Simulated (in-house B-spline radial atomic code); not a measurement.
Ionisation energies along the 77-electron series, configuration [Xe] 4f14 5d9, as differences of self-consistent energies. NIST's values go from ground level to ground level; the uncertainty of those that are theory runs from under 0.1 % in few-electron ions to several per cent in heavy many-electron ones. Computed with a B-spline radial code for spherical atoms: non-relativistic Hartree-Fock, average of the configuration, point nuclei.

This level leaves out relativity, spin-orbit splitting included, which matters for heavy ions.

| ion | configuration after | ionisation energy (eV) | IE/(q+1)² (eV) | -ε less Coulomb ΔSCF (eV) | tabulated value (eV) | tabulated kind | computed minus tabulated (eV) |
| --- | --- | --- | --- | --- | --- | --- | --- |
| Am18+ | [Xe] 4f14 5d8 | 461.0 | 1.2771 | 1.0406 | 451 | tabulated theory | 10.0 |
| Cm19+ | [Xe] 4f14 5d8 | 498.3 | 1.2458 | 1.0383 | 489 | tabulated theory | 9.3 |
| Bk20+ | [Xe] 4f14 5d8 | 536.8 | 1.2172 | 1.0365 | 526 | tabulated theory | 10.8 |
| Cf21+ | [Xe] 4f14 5d8 | 576.4 | 1.1909 | 1.0352 | 566 | tabulated theory | 10.4 |
| Es22+ | [Xe] 4f14 5d8 | ? | ? | ? | ? | tabulated theory | ? |
| Fm23+ | [Xe] 4f14 5d8 | ? | ? | ? | ? | tabulated theory | ? |
| Md24+ | [Xe] 4f14 5d8 | 702.1 | 1.1234 | 1.033 | 690 | tabulated theory | 12.1 |
| No25+ | [Xe] 4f14 5d8 | 746.4 | 1.1041 | 1.0329 | 734 | tabulated theory | 12.4 |
| Lr26+ | [Xe] 4f14 5d8 | 791.7 | 1.086 | 1.0329 | 779 | tabulated theory | 12.7 |
| Rf27+ | [Xe] 4f14 5d8 | 838.2 | 1.0691 | 1.0331 | 825 | tabulated theory | 13.2 |
| Db28+ | [Xe] 4f14 5d8 | 885.8 | 1.0533 | 1.0335 | 872 | tabulated theory | 13.8 |
| Sg29+ | [Xe] 4f14 5d8 | ? | ? | ? | ? | tabulated theory | ? |
| Bh30+ | [Xe] 4f14 5d8 | 984.5 | 1.0244 | 1.0346 | 969 | tabulated theory | 15.5 |

**Question.** Fill in the row of Es22+.

**Answer.** ionisation energy (eV): 617.1; IE/(q+1)² (eV): 1.1666; -ε less Coulomb ΔSCF (eV): 1.0342; tabulated value (eV): 606; computed minus tabulated (eV): 11.1.

**Question.** Fill in the row of Fm23+.

**Answer.** ionisation energy (eV): 659.1; IE/(q+1)² (eV): 1.1442; -ε less Coulomb ΔSCF (eV): 1.0335; tabulated value (eV): 647; computed minus tabulated (eV): 12.1.

**Question.** Fill in the row of Sg29+.

**Answer.** ionisation energy (eV): 934.6; IE/(q+1)² (eV): 1.0384; -ε less Coulomb ΔSCF (eV): 1.034; tabulated value (eV): 921; computed minus tabulated (eV): 13.6.

Time and hardware: 26 timed runs behind this took 0.07 to 0.12 s of wall time each (median 0.11 s), on one thread (processor not recorded).
